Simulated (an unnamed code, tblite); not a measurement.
Spin states of trans-PtH2(PMe2H)2 (C₄H₁₆P₂Pt), formally d⁸, each relaxed with PBE0-D4/def2-SVP in the unnamed code. Electronic energies in the gas phase.

In the def2 sets Pt takes a core potential; there is no spin–orbit coupling. The xTB rows come from tblite. The name describes the singlet; other states may take another shape.

Singlet geometry:

```
atom    x (Å)    y (Å)    z (Å)
 Pt1   0.0228  -0.0123  -0.0271
  H2   0.8884   1.3545   0.3244
  P3   1.3345  -1.0431   1.5059
  C4   3.1243  -1.0307   1.1293
  C5   1.2368  -0.3531   3.1970
  H6   1.1302  -2.4238   1.7721
  H7   3.2940  -1.5332   0.1666
  H8   3.7087  -1.5328   1.9148
  H9   3.4458   0.0161   1.0315
 H10   1.5122   0.7102   3.1488
 H11   0.2004  -0.4235   3.5561
 H12   1.9041  -0.8844   3.8921
 H13  -0.8416  -1.3792  -0.3789
 P14  -1.3002   1.0267  -1.5447
 C15  -1.3288   0.2766  -3.2124
 C16  -3.0658   1.1231  -1.0764
 H17  -1.0381   2.3845  -1.8715
 H18  -0.3099   0.2747  -3.6248
 H19  -2.0001   0.8219  -3.8927
 H20  -1.6595  -0.7670  -3.1114
 H21  -3.4355   0.0994  -0.9211
 H22  -3.1578   1.6696  -0.1272
 H23  -3.6648   1.6258  -1.8504
```

Triplet geometry (C2 within 0.1 Å):

```xyz
23

Pt   -0.085   -0.110   -0.190
H     1.072   -0.513    0.902
P    -1.702   -1.302    0.934
C    -1.372   -3.083    1.214
C    -2.040   -0.667    2.617
H    -3.025   -1.359    0.408
H    -1.311   -3.597    0.244
H    -2.150   -3.554    1.834
H    -0.395   -3.175    1.712
H    -1.096   -0.676    3.181
H    -2.377    0.377    2.538
H    -2.797   -1.268    3.141
H    -0.442    1.332    0.508
P     1.364    0.864   -1.690
C     0.682    2.190   -2.756
C     2.809    1.661   -0.899
H     2.017    0.054   -2.664
H    -0.101    1.769   -3.402
H     1.460    2.661   -3.377
H     0.219    2.947   -2.105
H     2.436    2.410   -0.184
H     3.364    0.901   -0.332
H     3.471    2.141   -1.635
```

Only these spin states were relaxed.

```json
{"level": "GFN1-xTB", "triplet − singlet (kcal/mol)": "54.2", "lowest of these": "singlet"}
{"level": "GFN2-xTB", "triplet − singlet (kcal/mol)": "43.0", "lowest of these": "singlet"}
{"level": "PBE-D4/def2-TZVP", "triplet − singlet (kcal/mol)": "42.9", "lowest of these": "singlet"}
{"level": "revPBE-D4/def2-TZVP", "triplet − singlet (kcal/mol)": "43.1", "lowest of these": "singlet"}
{"level": "r2SCAN-D4/def2-TZVP", "triplet − singlet (kcal/mol)": "41.8", "lowest of these": "singlet"}
{"level": "r2SCANh-D4/def2-TZVP", "triplet − singlet (kcal/mol)": "42.2", "lowest of these": "singlet"}
{"level": "PBE0-D4/def2-TZVP", "triplet − singlet (kcal/mol)": "44.6", "lowest of these": "singlet"}
```

```csv
state,donor atoms,mean metal–ligand distance (Å),range (Å),Mulliken spin on the metal (PBE0)
singlet,4,1.960,1.66–2.27,0
triplet,4,1.972,1.64–2.30,0.97
```

⟨S²⟩ at PBE0-D4/def2-TZVP: singlet 0.00 (pure 0.00), triplet 2.01 (pure 2.00).

Change of the triplet − singlet gap on mixing in exact exchange, in kcal/mol: PBE to PBE0 (25 % exact exchange) 1.7; r2SCAN to r2SCANh (10 % exact exchange) 0.4.

The xTB methods have no spin-polarisation term.

Wall times with 23 atoms in the input: PBE-D4/def2-TZVP single point in the unnamed code (2 runs), 9 to 19 s each on 4 threads; revPBE-D4/def2-TZVP single point in the unnamed code (2 runs), 9 to 19 s each on 4 threads; r2SCAN-D4/def2-TZVP single point in the unnamed code (2 runs), 19 to 35 s each on 4 threads; PBE0-D4/def2-TZVP single point in the unnamed code (2 runs), 27 to 42 s each on 4 threads; r2SCANh-D4/def2-TZVP single point in the unnamed code (2 runs), 25 to 58 s each on 4 threads; PBE0-D4/def2-SVP relaxation in the unnamed code (2 runs), 49 s to 10 min each on 4 threads. They ran on Arm Neoverse N1. The times give a sense of scale, and aren't a controlled comparison. The hosts were shared with other jobs. The unnamed code was a development build.
